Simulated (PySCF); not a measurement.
Species: C₇H₁₀OSi.
SMILES: `C#C[SiH2]O/C=C\CC=C`

Torsions of this conformer, `[CH:1]#[C:2][SiH2:3][O:4]/[CH:5]=[CH:6]\[CH2:7][CH:8]=[CH2:9]`: C2–Si3–O4–C5 -46°, Si3–O4–C5–C6 -161°, C5–C6–C7–C8 -115°, C6–C7–C8–C9 -119°.

The closed-shell ground state was solved at several levels (PySCF, density fitting, gas phase, non-relativistic). The structure is a single PBE0-D3(BJ)/def2-SVP conformer in the gas phase; no vibrational or solvent corrections.

| level | basis functions | total energy (Eh) | HOMO (eV) | LUMO (eV) | gap (eV) | dipole (D) |
| --- | --- | --- | --- | --- | --- | --- |
| PBE0/pcSseg-1 | 210 | -636.8103 | -6.63 | -0.70 | 5.93 | 1.86 |
| HF/pcSseg-1 | 210 | -634.5575 | -9.10 | 2.93 | 12.03 | 2.04 |

(1) What might wB97X-D/def2-SVPD (267 basis functions) give for the same quantities?

(2) Over all these levels, which gives the widest orbital gap and which the narrowest?

(3) How far do the dipole and the HOMO energy spread over the levels?

Answers

(1) Total energy -636.9440 Eh, HOMO -8.48 eV, LUMO 1.03 eV, gap 9.51 eV, dipole 1.72 D.

(2) HF/pcSseg-1 (Hartree–Fock, all exact exchange) has the widest, 12.03 eV, and PBE0/pcSseg-1 (global hybrid, 25 % exact exchange) the narrowest, 5.93 eV. The two share the basis. From the narrowest to the widest the HOMO moves by -2.47 eV and the LUMO by +3.63 eV. The HOMO need not be the same orbital at Hartree–Fock and at DFT levels.

(3) The dipole runs from 1.72 to 2.04 D (mean 1.87 D) and the HOMO from -9.10 to -6.63 eV.

Note: wB97X-D ran without an empirical dispersion term, which enters the total energy and its gradient alone.

Wall-clock times with 19 atoms in the input: HF/pcSseg-1 NMR shielding, 36 s; PBE0/pcSseg-1 NMR shielding, 67 s; TDDFT wB97X-D/def2-SVPD, 7.8 min. They ran on one thread of Arm Neoverse N1. Each time covers all that its run computed. The hosts were shared with other jobs.
